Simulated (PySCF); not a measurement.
Cost against size for one kind of job: GIAO PBE0/pcSseg-1 NMR shielding, non-relativistic, gas phase in PySCF 2.14.0, density-fitted response routines; work: shieldings, ring-centre shieldings, charges and field gradients. Hardware: one thread, Arm Neoverse V1 (aarch64) (shared host). The host was shared with other jobs, so the times are rough. Peak memory is the resident size of the whole Python process, interpreter and libraries included.

| species (SMILES) | atoms | electrons | basis functions | SCF cycles | wall time | peak memory |
| --- | --- | --- | --- | --- | --- | --- |
| FB(F)CB[SiH]1CC=CC1 | 20 | 82 | 227 | 13 | 67 s | 1.1 GiB |
| FB(F)C[Si@@H]1CBC=CC1 | 20 | 82 | 227 | 14 | 54 s | 0.95 GiB |
| [SiH3]O[Si@H]1[SiH2]C[SiH2]N1[SiH3] | 21 | 104 | 236 | 13 | 70 s | 1.0 GiB |
| C[SiH2][Si@H]1O[SiH2][SiH2]N1[SiH3] | 21 | 104 | 236 | 14 | ? | ? |
| [SiH3]C#[N+][GaH2-][N]1CCCC1 | 22 | 102 | 249 | 13 | 91 s | 1.1 GiB |

**Question.** Estimate the withheld figures.

**Answer.** `C[SiH2][Si@H]1O[SiH2][SiH2]N1[SiH3]`: 73 s, 1.0 GiB.

**Question.** Which species took longest, and how many times the shortest run?

**Answer.** `[SiH3]C#[N+][GaH2-][N]1CCCC1`, at 91 s: about 1.7 times the shortest (54 s).
